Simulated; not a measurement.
Polarisabilities and homonuclear dispersion coefficients (atomic units). Method: non-relativistic Kohn-Sham, exchange-only LDA, spin-polarised, spherical densities, point nucleus; computed with a radial shooting solver on a logarithmic mesh with Libxc functionals. Response by self-consistent Sternheimer equations with the Hartree and adiabatic exchange-only LDA kernel. "Uncoupled" leaves out the induced potential. Quadrupole and octupole values are given only where no p, d or f shell is open. The Sternheimer factor gamma scales a distant field gradient at the nucleus by 1 - gamma.

| species | configuration | alpha1 (bohr^3) | alpha1, uncoupled | alpha2 (bohr^5) | alpha3 (bohr^7) | C6 | C8 | Sternheimer gamma | recommended alpha1 |
|---|---|---|---|---|---|---|---|---|---|
| Ne | [Ne] | 3.260 | 3.749 | 10.97 | 80.07 | 7.991 | 130.3 | -11.0 | 2.6611 +/- 3e-05 |
| Mg2+ | [Ne] | 0.5230 | 0.5946 | 0.6285 | 1.357 | 0.6388 | 3.906 | -3.57 | - |
| Al3+ | [Ne] | 0.2869 | 0.3237 | 0.2501 | 0.3749 | 0.2701 | 1.207 | -2.59 | - |
| Si4+ | [Ne] | 0.1732 | 0.1940 | 0.1155 | 0.1283 | 0.1300 | 0.4464 | -2.01 | - |
| P5+ | [Ne] | 0.1116 | 0.1242 | 0.05902 | 0.05077 | 0.06855 | 0.1872 | -1.63 | - |
| S6+ | [Ne] | 0.07559 | 0.08360 | 0.03254 | 0.02238 | 0.03874 | 0.08631 | -1.37 | - |
| Cl7+ | [Ne] | 0.05319 | 0.05850 | 0.01904 | 0.01072 | 0.02312 | 0.04289 | -1.17 | - |
| Ar8+ | [Ne] | 0.03860 | 0.04225 | 0.01168 | 0.005491 | 0.01443 | 0.02264 | -1.02 | - |

Recommended values: Schwerdtfeger and Nagle, table of static dipole polarisabilities (2023 update), measured or computed.

Timing: 8 timed runs behind this took 0.31 to 4.4 s of wall time each (median 0.33 s), on one thread (processor not recorded).
